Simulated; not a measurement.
Initial-state core-level shifts of the bohrium ion Bh+ when its valence configuration changes from [Rn] 5f14 6d4 7s2. All-electron calculation, Dirac Kohn-Sham, LDA (Slater exchange, Perdew-Wang correlation), spin-unpolarised, spherical densities, finite nucleus; open shells are shared between the two j in proportion to 2j + 1; Fermi nuclear charge, rms radius 5.97 fm (estimated from 0.836 A^(1/3) + 0.57 fm). Program: a radial shooting solver on a logarithmic mesh with Libxc functionals. Shifts are changes of the shell-averaged eigenvalues in eV (positive: less bound); the change of the density at the nucleus, which sets a Mossbauer isomer shift, is in e/bohr^3, on a base of 2.234e+07.

valence	1s	4p	5p	5d	density at nucleus
5f14 6d4 7s1 7p1	-1.905	-1.866	-1.862	-1.859	-883
5f14 6d4 7p2	-3.727	-3.650	-3.641	-3.635	-1843
5f13 6d5 7p2	-10.995	-11.784	-11.104	-10.635	-1312
5f12 6d4 7s2 7p2	-22.489	-24.379	-22.878	-21.907	+1881
5f13.5 6d4 7s2 7p0.5	-5.455	-5.911	-5.585	-5.361	+443
5f14 6d5 7s1	+1.588	+1.678	+1.681	+1.689	-1041
5f14 6d3.5 7s2 7p0.5	-1.817	-1.844	-1.842	-1.844	+125
5f14 6d3.5 7s1.5 7p1	-2.766	-2.774	-2.769	-2.770	-325
5f13 6d4 7s2 7p1	-11.028	-11.952	-11.268	-10.806	+906

Timing: 10 timed runs behind this took 0.22 to 0.23 s of wall time each (median 0.23 s), on one thread (processor not recorded).
